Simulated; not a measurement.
Reactions of C$_{3}$H$_{6}$Cl$_{2}$ (`CC(C)(Cl)Cl`).

Program: an electronic-structure code. Geometries: PBE0-D4/def2-TZVP. ΔE: electronic, gas phase. CBS: MP2 limit from def2 TZ/QZ plus the TZ coupled-cluster correction, frozen cores. This one scheme is used for every species, atoms too. Functionals use def2-TZVPP. No spin–orbit coupling; open shells (•) take unrestricted orbitals. Spin–orbit coupling would lower the free atoms: a little for C, Cl. def2 core potentials past Kr. Bonds to K, Sb, Se are less sure, by a few kJ/mol each and by 10 to 20 or more in all where they break to atoms, as the def2 sets lack core-valence functions. Scalar relativity is left out up to krypton. One conformer a species, not always the lowest.

| reaction | CCSD(T)/CBS(def2) (kJ/mol) |
| --- | --- |
| `CC(C)(Cl)Cl` → `CC(Cl)CCl` | ? |
| `CC(C)(Cl)Cl` + `[CH3][SbH2]` → `C[CH2][SbH2]` + `CC(Cl)Cl` | 22 |
| `CC(C)(Cl)Cl` + H₂ → `CC(C)Cl` + HCl | -79 |
| `CC(C)(Cl)Cl` → `CC(Cl)Cl` + `[CH2]` (triplet) | 453 |
| `CC(C)(Cl)Cl` + `C[Se]B(O)O` → `CC[Se]B(O)O` + `CC(Cl)Cl` | 13 |
| `CC(C)(Cl)Cl` + `[OH][K]` → `C[O][K]` + `CC(Cl)Cl` | 74 |
| `CC(C)(Cl)Cl` + H₂ → `CC(Cl)Cl` + CH₄ | -50 |
| `CC(C)(Cl)Cl` + H–F → `CC(F)(Cl)Cl` + CH₄ | ? |
| `CC(C)(Cl)Cl` → 3 C• + 2 Cl• + 6 H• | 4051 |
| `CC(C)(Cl)Cl` → `CCC(Cl)Cl` | ? |

(1) Fill in the missing values. (Best estimate.)

Largest T1 diagnostic: 0.013, for `[CH3][SbH2]`.

Answers

(1) The program gave: `CC(C)(Cl)Cl` → `CC(Cl)CCl`: +1.4 kJ/mol; `CC(C)(Cl)Cl` + H–F → `CC(F)(Cl)Cl` + CH₄: +44.4 kJ/mol; `CC(C)(Cl)Cl` → `CCC(Cl)Cl`: +15.9 kJ/mol.

Wall times of runs on species here (2 to 13 atoms): PBE0-D4/def2-TZVPP single point (17 runs), 0.05 to 6.5 s each on 2 to 4 threads, plus one NVIDIA H100 GPU for one of the runs; PBE0-D4/def2-TZVP vibrational analysis (15 runs), 0.15 s to 3.4 min each on 2 to 4 threads. They ran on various AMD EPYC, Arm Neoverse and Intel Xeon processors (where recorded). Some hosts and some GPUs were shared, so the times are rough. The program was a development build.
